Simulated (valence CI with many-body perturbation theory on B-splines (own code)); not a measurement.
Mc³³⁺: electric-dipole lines

Method: configuration interaction combined with many-body perturbation theory (CI+MBPT): four valence electrons over a frozen Dirac-Fock core [Xe] 4f14 5d10, radial functions for each j: 7 s, 7 p, 7 d, 7 f, 4 g, 2 h, with the one-electron correlation potential Σ1 (screened to all orders), the two-electron term Σ2, the three-electron term Σ3, Breit, model QED; selected single and double excitations, second order for the rest, scaled by the run's own slope (own B-spline code, finite nucleus).

No measured spectrum was set against this ion. As an estimate, large intervals hold to a few tenths of a per cent, small ones and those within an open d or f shell to about a per cent. The start configuration was taken from a lighter ion of the sequence.

Lines 201 to 250 of 561 in falling wavelength, among levels below 446670 cm⁻¹, chosen from the strongest by gf and those to the six lowest levels. Wavelengths and rates use the calculated energies. Electric multipoles are in the length gauge, E1 and E2 with the static RPA response of the core. Weak lines are less certain than strong ones. Lines between different terms over intervals too small for the method are left out, as are lines whose strength nearly cancels. Where a level lies close to another of its J and parity, the split of strength between their lines is uncertain. The highest levels of a list are the least certain.

Levels are named by their leading jj configuration (3d3/2^4 stands for four electrons in 3d with j = 3/2), which in mixed levels can hold well under half, so a name can repeat and another be missing. Letters in brackets count levels of one name in rising energy.

| λ vac (nm) | Upper | Lower | A (s⁻¹) | S (a.u.) |
| --- | --- | --- | --- | --- |
| 71.81 | (5f5/2^2 5f7/2 6s) J=3 [d] | (5f5/2^3 5f7/2) J=4 [b] | 1.60e+05 | 2.04e-04 |
| 71.81 | (5f5/2^2 5f7/2^2) J=4 [h] | (5f5/2^3 6s) J=5 | 4.86e+04 | 7.99e-05 |
| 71.52 | (5f5/2 5f7/2^2 6s) J=5 [a] | (5f5/2^2 5f7/2^2) J=5 [a] | 1.00e+05 | 1.99e-04 |
| 71.37 | (5f5/2 5f7/2^2 6s) J=5 [d] | (5f5/2^2 5f7/2^2) J=5 [c] | 3.09e+04 | 6.11e-05 |
| 71.30 | (5f7/2^3 6s) J=5 [b] | (5f5/2 5f7/2^3) J=6 [b] | 1.29e+05 | 2.54e-04 |
| 71.29 | (5f5/2 5f7/2^2 6s) J=5 [d] | (5f5/2^2 5f7/2^2) J=6 [d] | 3.02e+04 | 5.95e-05 |
| 71.24 | (5f5/2^2 5f7/2 6s) J=5 [a] | (5f5/2^3 5f7/2) J=5 [a] | 4.82e+02 | 9.47e-07 |
| 71.22 | (5f5/2 5f7/2^2 6s) J=1 [a] | (5f5/2^2 5f7/2^2) J=2 [c] | 1.38e+05 | 7.38e-05 |
| 71.14 | (5f5/2^2 5f7/2 6s) J=4 [a] | (5f5/2^3 5f7/2) J=4 [a] | 8.22e+03 | 1.31e-05 |
| 71.10 | (5f5/2 5f7/2^2 6s) J=9 | (5f5/2^2 5f7/2^2) J=10 | 2.55e+04 | 8.58e-05 |
| 71.04 | (5f5/2^3 6s) J=2 [a] | (5f5/2^4) J=2 | 4.44e+05 | 3.93e-04 |
| 70.86 | (5f5/2 5f7/2^2 6s) J=5 [b] | (5f5/2^2 5f7/2^2) J=4 [b] | 3.55e+04 | 6.85e-05 |
| 70.70 | (5f5/2 5f7/2^2 6s) J=4 [e] | (5f5/2^2 5f7/2^2) J=5 [e] | 6.25e+04 | 9.81e-05 |
| 70.58 | (5f5/2 5f7/2^2 6s) J=4 [e] | (5f5/2^2 5f7/2^2) J=3 [e] | 1.70e+05 | 2.66e-04 |
| 70.34 | (5f5/2 5f7/2^2 6s) J=3 [f] | (5f5/2 5f7/2^3) J=2 [b] | 1.77e+05 | 2.13e-04 |
| 70.30 | (5f5/2 5f7/2^2 6s) J=2 [d] | (5f5/2^2 5f7/2^2) J=3 [d] | 6.54e+04 | 5.60e-05 |
| 70.24 | (5f5/2 5f7/2^2 6s) J=3 [b] | (5f5/2^2 5f7/2^2) J=4 [c] | 4.71e+04 | 5.64e-05 |
| 70.18 | (5f7/2^3 6s) J=5 [a] | (5f5/2 5f7/2^3) J=5 [a] | 5.85e+04 | 1.10e-04 |
| 70.08 | (5f5/2 5f7/2^2 6s) J=6 [d] | (5f5/2^2 5f7/2^2) J=5 [c] | 3.31e+04 | 7.32e-05 |
| 70.07 | (5f5/2 5f7/2^2 6s) J=5 [c] | (5f5/2^2 5f7/2^2) J=6 [b] | 1.04e+05 | 1.95e-04 |
| 69.79 | (5f5/2 5f7/2^2 6s) J=4 [a] | (5f5/2^2 5f7/2^2) J=5 [a] | 5.29e+04 | 7.99e-05 |
| 69.57 | (5f5/2 5f7/2^2 6s) J=2 [e] | (5f5/2 5f7/2^3) J=2 [b] | 1.03e+05 | 8.56e-05 |
| 69.26 | (5f5/2^2 5f7/2 6s) J=7 [a] | (5f5/2^3 5f7/2) J=6 [a] | 2.47e+04 | 6.08e-05 |
| 69.15 | (5f5/2 5f7/2^2 6s) J=7 [c] | (5f5/2^2 5f7/2^2) J=6 [c] | 9.06e+04 | 2.22e-04 |
| 69.11 | (5f5/2^2 5f7/2 6s) J=1 [a] | (5f5/2^3 5f7/2) J=2 [a] | 1.86e+05 | 9.11e-05 |
| 68.68 | (5f5/2^2 5f7/2 6s) J=6 [b] | (5f5/2^3 5f7/2) J=7 | 2.54e+04 | 5.29e-05 |
| 68.48 | (5f5/2^2 5f7/2 6s) J=3 [a] | (5f5/2^3 5f7/2) J=4 [a] | 3.68e+04 | 4.09e-05 |
| 68.43 | (5f5/2 5f7/2^2 6s) J=8 [a] | (5f5/2^2 5f7/2^2) J=8 [a] | 2.14e+04 | 5.76e-05 |
| 68.16 | (5f5/2^2 5f7/2 6s) J=3 [b] | (5f5/2^3 5f7/2) J=3 [b] | 1.66e+05 | 1.81e-04 |
| 68.02 | (5f5/2 5f7/2^2 6s) J=7 [c] | (5f5/2^2 5f7/2^2) J=7 [b] | 4.10e+04 | 9.56e-05 |
| 67.97 | (5f5/2^2 5f7/2 6s) J=5 [b] | (5f5/2^3 5f7/2) J=4 [a] | 2.09e+04 | 3.56e-05 |
| 67.78 | (5f5/2 5f7/2^2 6s) J=6 [b] | (5f5/2^2 5f7/2^2) J=5 [a] | 4.72e+04 | 9.44e-05 |
| 67.62 | (5f5/2 5f7/2^2 6s) J=6 [c] | (5f5/2^2 5f7/2^2) J=5 [b] | 5.09e+04 | 1.01e-04 |
| 67.55 | (5f5/2^2 5f7/2 6s) J=2 [b] | (5f5/2^3 5f7/2) J=3 [a] | 1.86e+05 | 1.42e-04 |
| 67.54 | (5f5/2^2 5f7/2 6s) J=6 [c] | (5f5/2^3 5f7/2) J=5 [b] | 3.47e+05 | 6.85e-04 |
| 67.42 | (5f5/2 5f7/2^2 6s) J=5 [c] | (5f5/2^2 5f7/2^2) J=4 [b] | 1.87e+05 | 3.11e-04 |
| 67.40 | (5f5/2^2 5f7/2 6s) J=5 [d] | (5f5/2^3 5f7/2) J=4 [b] | 5.34e+05 | 8.88e-04 |
| 67.20 | (5f5/2^2 5f7/2 6s) J=5 [c] | (5f5/2^3 5f7/2) J=5 [b] | 1.86e+05 | 3.07e-04 |
| 67.02 | (5f5/2 5f7/2^2 6s) J=4 [f] | (5f5/2^2 5f7/2^2) J=5 [e] | 2.01e+05 | 2.69e-04 |
| 66.91 | (5f5/2 5f7/2^2 6s) J=4 [f] | (5f5/2^2 5f7/2^2) J=3 [e] | 2.17e+05 | 2.89e-04 |
| 66.82 | (5f5/2^2 5f7/2 6s) J=4 [c] | (5f5/2^3 5f7/2) J=3 [b] | 1.39e+05 | 1.84e-04 |
| 66.78 | (5f5/2 5f7/2 6s^2) J=3 | (5f5/2^2 5f7/2 6s) J=2 [c] | 1.00e+05 | 1.03e-04 |
| 66.75 | (5f5/2^2 6s^2) J=2 | (5f5/2^3 6s) J=3 | 1.15e+05 | 8.42e-05 |
| 66.66 | (5f5/2^2 5f7/2 6s) J=3 [b] | (5f5/2^3 5f7/2) J=3 [a] | 5.91e+04 | 6.05e-05 |
| 66.19 | (5f7/2^3 6s) J=6 | (5f5/2 5f7/2^3) J=5 [a] | 5.74e+04 | 1.07e-04 |
| 66.06 | (5f5/2^2 5f7/2 6s) J=4 [e] | (5f5/2^3 5f7/2) J=3 [c] | 6.18e+04 | 7.91e-05 |
| 66.03 | (5f5/2 5f7/2^2 6s) J=3 [a] | (5f5/2^2 5f7/2^2) J=4 [a] | 1.07e+05 | 1.07e-04 |
| 65.92 | (5f5/2^2 5f7/2 6s) J=2 [c] | (5f5/2^3 5f7/2) J=2 [b] | 8.50e+04 | 6.01e-05 |
| 65.70 | (5f5/2 5f7/2^2 6s) J=3 [e] | (5f5/2^2 5f7/2^2) J=3 [e] | 2.91e+05 | 2.85e-04 |
| 65.54 | (5f5/2^2 5f7/2 6s) J=8 | (5f5/2^3 5f7/2) J=8 | 1.72e+05 | 4.07e-04 |

Time and hardware: the calculation behind this took 3 min (wall time) on one thread of Intel Xeon at 2.3 GHz. The host was shared, so the time is rough.
